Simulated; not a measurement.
Consider the redistribution: `C[Si](F)(F)[SiH3]` + `O[SiH](F)F` → `O[SiH](F)[SiH3]` + `C[Si](F)(F)F`.

Isolated molecules relaxed with PBE0-D4/def2-TZVP; ΔE leaves out vibrations. CCSD(T)/CBS adds triple-zeta CCSD(T) − MP2 to the extrapolated MP2 energy (def2 sets, frozen cores). DFT in def2-TZVPP. Each species was taken in one conformer, which may not be the lowest.

```json
{"level": "r2SCAN0", "ΔE (kcal/mol)": "-0.1"}
{"level": "MP2/def2-QZVPP", "ΔE (kcal/mol)": "0.4"}
```

Q: What does CCSD(T)/CBS give? (Best estimate.)

A: the program gave: +0.2 kcal/mol. The listed levels differ from it by -0.3, 0.2 kcal/mol.

Largest T1 diagnostic among the species: 0.013.

Leaving LDA and LC-ωPBE aside and taking each functional with its dispersion term where it has one, the values, not all of them listed here, spread over 1.1 kcal/mol, from B97M-V to BLYP-D4.

CCSD(T)/CBS has its own doubt, a few kJ/mol and more with outer-core shells, so smaller differences from it don't rank the levels.

Wall times of runs on species here (6 to 11 atoms): BLYP-D4/def2-TZVPP single point (4 runs), 1.4 to 3.4 s each; PBE0-D4/def2-TZVP vibrational analysis (4 runs), 49 s to 5 min each. They ran on 2 to 4 threads of Arm Neoverse V1 (where recorded). Some hosts were shared, and the program was a development build.
